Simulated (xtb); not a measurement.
C5H5F, SMILES C=C=C/C=C/F. All values are semi-empirical tight-binding results from xtb (GFN2-xTB unless named), good for trends rather than for accurate numbers. Coordinates come from a GFN2-xTB optimisation. The structure was generated by enumeration; whether it is a known compound was not checked. One conformer was computed; it need not be the lowest.

Optimised geometry:

Bonded distances (Å): C1–C2 1.291, C1–H7 1.079, C1–H8 1.079, C2–C3 1.307, C3–C4 1.451, C3–H9 1.083, C4–C5 1.327, C4–H10 1.080, C5–F6 1.345, C5–H11 1.080. Angles (°): C2–C1–H7 121.9, C2–C1–H8 121.9, H7–C1–H8 116.3, C1–C2–C3 179.2, C2–C3–C4 125.5, C2–C3–H9 118.6, C4–C3–H9 115.9, C3–C4–C5 124.1, C3–C4–H10 116.8, C5–C4–H10 119.1, C4–C5–F6 121.4, C4–C5–H11 126.1, F6–C5–H11 112.4.

### Question
Estimate the properties. (Estimate from the structure and the level; the computed values follow.)

### Answer

| Item | Value |
|---|---|
| point group as xtb finds it | Cs |
| orbital gap | 3.60 eV |
| dipole moment | 2.51 D |
| zero-point energy | 49.6 kcal/mol |
| G − E(el) at 298.15 K (modified RRHO) | 30.4 kcal/mol |
| static polarisability (D4 model) | 59.6 bohr³ |
| solvation energy, GFN2-xTB/ALPB(water) | -2.3 kcal/mol |
| solvation energy, GFN2-xTB/ALPB(dmso) | -5.7 kcal/mol |

Computed IR lines (harmonic; lines under 4 % of the strongest left out, lines within 3 cm⁻¹ merged):
ν (cm⁻¹): 665 (w), 857 (m), 974 (w), 980 (w), 1103 (vs), 1168 (m), 1231 (m), 1677 (m), 2065 (vs), 3038 (w), 3067 (w), 3071 (w), 3097 (m) (against the strongest line: vs over 80 %, s over 45 %, m over 15 %, w over 4 %, vw less)

### Question
Give the atomic charges and the Wiberg bond orders between heavy atoms. (Estimate from the structure and the level; the computed values follow.)

### Answer
charges (e) C1 -0.10, C2 -0.01, C3 -0.05, C4 -0.04, C5 0.11, F6 -0.22, H7 0.06, H8 0.06, H9 0.06, H10 0.06, H11 0.05. Bond orders C1–C2 2.00, C2–C3 1.83, C3–C4 1.09, C4–C5 1.81, C5–F6 0.97.
